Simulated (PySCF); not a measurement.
H6O4SiTi, SMILES [SiH3][O][Ti]([OH])([OH])[OH], multiplicity 1. Atoms are numbered in the order given.

```xyz
12

Si    -2.6516    -0.4456    -0.1024
O     -1.0210    -0.1669    -0.0299
Ti     0.7564     0.1275     0.0298
O      1.6343    -1.4327    -0.0325
O      1.1821     0.9789     1.5474
O      1.2547     1.1344    -1.3654
H     -3.3989     0.7024     0.4904
H     -2.9984    -1.6841     0.6552
H     -3.0845    -0.6162    -1.5208
H      2.1927    -1.8606     0.6276
H      1.5460     1.8618     1.6841
H      1.8239     0.9220    -2.1149
```
Charge 0, spin multiplicity 1.

The structure is a stationary point at B3LYP-D3(BJ)/def2-SVP. The spin state was assumed, not searched. One conformer was computed; it need not be the lowest.

Level of theory: PySCF with PBE/def2-TZVP.

ESP charges are fitted to the potential on shells at 1.4 to 2.0 van der Waals radii. Atomic charges (e):

| atom | IAO | meta-Löwdin | ESP fit | Mulliken |
|---|---|---|---|---|
| Si1 | 0.82 | 0.69 | 0.22 | ___ |
| O2 | -0.78 | -0.75 | -0.26 | ___ |
| Ti3 | 1.37 | 1.34 | 1.09 | 1.38 |
| O4 | -0.70 | -0.68 | -0.74 | -0.64 |
| O5 | -0.70 | -0.68 | -0.75 | -0.64 |
| O6 | -0.70 | -0.68 | -0.74 | -0.64 |
| H7 | -0.14 | -0.10 | -0.05 | -0.04 |
| H8 | -0.14 | -0.10 | -0.05 | -0.04 |
| H9 | -0.14 | -0.10 | -0.05 | -0.04 |
| H10 | 0.37 | 0.35 | 0.44 | ___ |
| H11 | 0.37 | 0.35 | 0.45 | ___ |
| H12 | 0.37 | 0.35 | 0.45 | ___ |

Task: Fill in the missing entries. (Estimate from the structure and the level; the computed values follow.)

Result: 
- Si1, Mulliken: 0.26
- O2, Mulliken: -0.58
- H10, Mulliken: 0.32
- H11, Mulliken: 0.32
- H12, Mulliken: 0.32
